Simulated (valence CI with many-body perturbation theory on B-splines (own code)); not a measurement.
The numbers below are computed, except where a source is named.
## Rf XL: magnetic and hyperfine properties of the levels

Level of theory: valence CI with perturbative core correlation (CI+MBPT): five valence electrons over a frozen Dirac-Fock core [Kr] 4d10 4f14, radial functions for each j: 9 s, 9 p, 8 d, 6 f, 3 g, 1 h, with the one-electron correlation potential Σ1, the two-electron term Σ2, the three-electron term Σ3, Breit, model QED; selected CI, second order for the rest (own B-spline code, finite nucleus).

The last digits are not significant, and no measured levels were compared; by estimate large intervals hold to a few tenths of a per cent, small ones and those within an open d or f shell to about a per cent. The list stops below the first excitations out of the core. The start configuration was taken from a lighter ion of the sequence.

A/g_I is the dipole constant over the nuclear g factor μ/I (μ in nuclear magnetons, uniformly magnetised nucleus), B/Q the quadrupole constant per barn. Both hold the static response of the core; the bare values leave it out. Large factors of s and p1/2 electrons are usually good to 5 to 10 %; those of open d and f shells near neutrality can be off by tens of per cent, and small factors of p3/2, d and f electrons come from cancelling terms and can be off by a factor of two or in sign, in half-filled shells by more. B is blank for J = 1/2, where it vanishes, and for nearly pure S terms. Energies count from the lowest level.

Levels are named by their leading jj configuration (3d3/2^4 stands for four electrons in 3d with j = 3/2), which in mixed levels can hold well under half, so a name can repeat and another be missing.

```json
{"Level": "(5s^2 5p1/2^2 5p3/2) J=3/2", "E (cm⁻¹)": "0", "g": "1.344", "A/g_I (MHz)": "54400", "A/g_I bare": "50000", "B/Q (MHz/b)": "128000", "B/Q bare": "122000"}
{"Level": "(5s^2 5p1/2^2 5d3/2) J=3/2", "E (cm⁻¹)": "1153600", "g": "0.789", "A/g_I (MHz)": "28400", "A/g_I bare": "27000", "B/Q (MHz/b)": "23200", "B/Q bare": "20900"}
{"Level": "(5s^2 5p1/2 5p3/2^2) J=3/2", "E (cm⁻¹)": "1256600", "g": "1.463", "A/g_I (MHz)": "-181000", "A/g_I bare": "-177000", "B/Q (MHz/b)": "9860", "B/Q bare": "9460"}
{"Level": "(5s^2 5p1/2 5p3/2^2) J=5/2", "E (cm⁻¹)": "1288800", "g": "1.196", "A/g_I (MHz)": "292000", "A/g_I bare": "280000", "B/Q (MHz/b)": "225", "B/Q bare": "258"}
{"Level": "(5s^2 5p1/2 5p3/2^2) J=1/2", "E (cm⁻¹)": "1332000", "g": "0.660", "A/g_I (MHz)": "1240000", "A/g_I bare": "1190000", "B/Q (MHz/b)": "", "B/Q bare": ""}
{"Level": "(5s^2 5p1/2^2 5d5/2) J=5/2", "E (cm⁻¹)": "1423100", "g": "1.202", "A/g_I (MHz)": "11800", "A/g_I bare": "11100", "B/Q (MHz/b)": "14400", "B/Q bare": "12100"}
{"Level": "(5s 5p1/2^2 5p3/2^2) J=5/2", "E (cm⁻¹)": "2014300", "g": "1.470", "A/g_I (MHz)": "684000", "A/g_I bare": "657000", "B/Q (MHz/b)": "27500", "B/Q bare": "26400"}
{"Level": "(5s 5p1/2^2 5p3/2^2) J=1/2", "E (cm⁻¹)": "2107200", "g": "2.046", "A/g_I (MHz)": "3180000", "A/g_I bare": "3060000", "B/Q (MHz/b)": "", "B/Q bare": ""}
{"Level": "(5s 5p1/2^2 5p3/2^2) J=3/2", "E (cm⁻¹)": "2114800", "g": "1.186", "A/g_I (MHz)": "-558000", "A/g_I bare": "-541000", "B/Q (MHz/b)": "-19800", "B/Q bare": "-19100"}
```

Timing: the calculation behind this took 2.1 min on one thread of Arm Neoverse V2. The host was shared with other jobs.
